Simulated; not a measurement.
Coupled-cluster diagnostics for BMe2(k2-BH4) (C2H10B2).

Geometry of the singlet (PBE0-D4/def2-SVP):

```xyz
14

B    -0.051   -0.011   -0.037
C    -0.470   -1.505   -0.346
H    -1.507   -1.684   -0.014
H     0.174   -2.261    0.125
H    -0.465   -1.681   -1.435
C    -0.868    1.209   -0.626
H    -1.920    1.151   -0.301
H    -0.887    1.154   -1.728
H    -0.475    2.195   -0.339
B     1.375    0.305    0.999
H     1.994   -0.629    1.446
H     1.690    1.445    1.231
H     0.124    0.154    1.314
H     1.287    0.158   -0.289
```

Correlated methods freeze 4 core orbitals.

**Question.** Estimate the CCSD(T) correlation energy, the shares of MP2 and (T), T1 and the reference's ⟨S²⟩ for: charge 0, singlet, own geometry in def2-TZVPP; and the rough time on 4 threads of AMD EPYC 7R43 on a shared host.

**Answer.** 
| state | basis | correlation (eV) | MP2 share (%) | (T) share (%) | T1 | ⟨S²⟩ (pure) | wall time |
| --- | --- | --- | --- | --- | --- | --- | --- |
| charge 0, singlet, own geometry | def2-TZVPP | -18.896 | 88.3 | 3.5 | 0.010 | 0.00 (0.00) | 6.6 min |
Customary marks for T1 are 0.02 (closed shells), 0.045 (open shells) and about 0.05 (3d metals). T1 stays under 0.02 throughout.
